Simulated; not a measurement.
Reactions of `O[SiH2]O[SiH]1C=C1`.

Gas-phase electronic energies from the program, PBE0-D4/def2-TZVP geometries. CCSD(T)/CBS adds triple-zeta CCSD(T) − MP2 to the extrapolated MP2 energy (def2 sets, frozen cores). This one scheme is used for every species. Double bonds are as drawn, so ΔE can hold a change between cis and trans. DFT in def2-TZVPP. For Se outer-core shells are correlated without core-valence functions, which leaves a few kJ/mol of doubt a bond. Scalar relativity is left out up to krypton. Each species was taken in one conformer, which may not be the lowest.

```json
{"reaction": "`O[SiH2]O[SiH]1C=C1` + `C=C[SiH](O)O` → `C=C[SiH](O)O[SiH2]O` + `O[SiH]1C=C1`", "r2SCAN-D4 (kJ/mol)": "-7", "CCSD(T)/CBS(def2) (kJ/mol)": "-6"}
{"reaction": "`O[SiH2]O[SiH]1C=C1` + `F[SiH2]Cl` → `F[SiH]1C=C1` + `O[SiH2]O[SiH2]Cl`", "r2SCAN-D4 (kJ/mol)": "-7", "CCSD(T)/CBS(def2) (kJ/mol)": "-7"}
{"reaction": "`O[SiH2]O[SiH]1C=C1` + H₂Se → `O[SiH2][SeH]` + `O[SiH]1C=C1`", "r2SCAN-D4 (kJ/mol)": "52", "CCSD(T)/CBS(def2) (kJ/mol)": "55"}
{"reaction": "`O[SiH2]O[SiH]1C=C1` + `[SiH3][SeH]` → `O[SiH2][Se][SiH3]` + `O[SiH]1C=C1`", "r2SCAN-D4 (kJ/mol)": "45", "CCSD(T)/CBS(def2) (kJ/mol)": "47"}
{"reaction": "`O[SiH2]O[SiH]1C=C1` + `O/C=C\\Cl` → `O/C=C(\\Cl)[SiH2]O` + `O[SiH]1C=C1`", "r2SCAN-D4 (kJ/mol)": "99", "CCSD(T)/CBS(def2) (kJ/mol)": "102"}
{"reaction": "`O[SiH2]O[SiH]1C=C1` + `C[SiH](N)O` → `C[SiH](O)N[SiH2]O` + `O[SiH]1C=C1`", "r2SCAN-D4 (kJ/mol)": "42", "CCSD(T)/CBS(def2) (kJ/mol)": "44"}
{"reaction": "`O[SiH2]O[SiH]1C=C1` + `F[SiH](Cl)Cl` → `C1=C[SiH2]1` + `O[SiH2]O[Si](F)(Cl)Cl`", "r2SCAN-D4 (kJ/mol)": "-16", "CCSD(T)/CBS(def2) (kJ/mol)": "-14"}
```

Largest T1 diagnostic: 0.013, for `C1=C[SiH2]1`.

Wall times of runs on species here (3 to 15 atoms): PBE0-D4/def2-TZVPP single point (18 runs), 0.56 to 7.5 s each on 2 to 4 threads, plus one NVIDIA H100 GPU for 3 of the runs; PBE0-D4/def2-TZVP vibrational analysis (12 runs), 4.5 s to 2.5 min each on 2 to 4 threads. They ran on various AMD EPYC, Arm Neoverse and Intel Xeon processors (where recorded). Some hosts and some GPUs were shared, so the times are rough. The program was a development build.
